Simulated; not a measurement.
Reactions of `N[SiH2][CH2][GaH2]`.

Program: an electronic-structure code. Geometries: PBE0-D4/def2-TZVP. ΔE: electronic, gas phase. CCSD(T)/CBS is the MP2 limit (def2-TZVPP, def2-QZVPP) plus CCSD(T) − MP2 in def2-TZVPP, frozen cores. This one scheme is used for every species, atoms too. For atomizations the MP2-based limit and the directly extrapolated one differ by several kJ/mol either way, and by 10 to 25 for some Ge, Se and Sn compounds, so smaller differences from it don't rank the levels. Double bonds are as drawn, so ΔE can hold a change between cis and trans. Functionals use def2-TZVPP. B3LYP here is the variant with VWN-RPA as its local correlation; programs differ in this. Open shells (•) are unrestricted, without spin–orbit coupling. Spin–orbit coupling would lower the free atoms: a little for C, Si; clearly for Ga. Bonds to Ga, Ge are less sure, by a few kJ/mol each and by 10 to 20 or more in all where they break to atoms, as the def2 sets lack core-valence functions. Scalar relativity is left out up to krypton. Each species was taken in one conformer, which may not be the lowest. Close contacts that the SMILES don't draw, and that count in the energies: Ga···O 2.25 Å in `[OH][AlH][CH2][GaH2]`.

```csv
reaction,r2SCAN-D4 (kJ/mol),B2PLYP (kJ/mol),ωB97X-V (kJ/mol),B3LYP-D4 (kJ/mol)
`N[SiH2][CH2][GaH2]` + `C/C=N/C` → `C[SiH2][CH2][GaH2]` + `C/N=C\N`,32,42,38,38
`N[SiH2][CH2][GaH2]` + `CNC` → `C[N](C)[GaH2]` + `C[SiH2]N`,-58,-59,-54,-59
`N[SiH2][CH2][GaH2]` + `[NH2][Ga]([F])[F]` → `[F][Ga]([F])[NH][GaH2]` + `C[SiH2]N`,-63,-67,-62,-65
`N[SiH2][CH2][GaH2]` + `S[CH2][GeH3]` → `S[SiH2][CH2][GaH2]` + `N[CH2][GeH3]`,19,22,20,20
`N[SiH2][CH2][GaH2]` + `[SiH3]S` → `N[SiH2]S[SiH3]` + `[CH3][GaH2]`,-63,-60,-60,-61
`N[SiH2][CH2][GaH2]` + `C#CO` → `OC#C[CH2][GaH2]` + `N[SiH3]`,40,37,38,36
`N[SiH2][CH2][GaH2]` + `[CH3][AlH][OH]` → `[OH][AlH][CH2][GaH2]` + `C[SiH2]N`,-29,-23,-26,-21
`N[SiH2][CH2][GaH2]` → C• + Ga• + 8 H• + N• + Si•,3798,3755,3829,3797
`N[SiH2][CH2][GaH2]` → `CN[SiH2][GaH2]`,75,75,72,68
`N[SiH2][CH2][GaH2]` + `C=[CH][GaH][F]` → `C=[C]([GaH2])[GaH][F]` + `C[SiH2]N`,0,-1,0,-2
```

Problem. Give the CCSD(T)/CBS values in the same order. (An estimate is asked.)

Solution. The calculation gave: 45, -56, -62, 23, -59, 45, -26, 3816, 81, 0 kJ/mol.

Largest T1 diagnostic: 0.015, for `C[N](C)[GaH2]`.

Wall times of runs on species here (5 to 13 atoms): PBE0-D4/def2-TZVPP single point (23 runs), 0.45 to 7 s each on 2 to 4 threads; wB97X-V/def2-TZVPP single point (23 runs), 1.1 to 15 s each on 2 to 4 threads; PBE0-D4/def2-TZVP relaxation (23 runs), 3.5 s to 3.5 min each on 2 to 4 threads, plus one NVIDIA H100 GPU for 2 of the runs; PBE0-D4/def2-TZVP vibrational analysis (22 runs), 10 s to 3.8 min each on 2 to 4 threads, plus one NVIDIA H100 GPU for 2 of the runs. They ran on various AMD EPYC, Arm Neoverse and Intel Xeon processors (where recorded). Some hosts and some GPUs were shared with other jobs. The program was a development build.
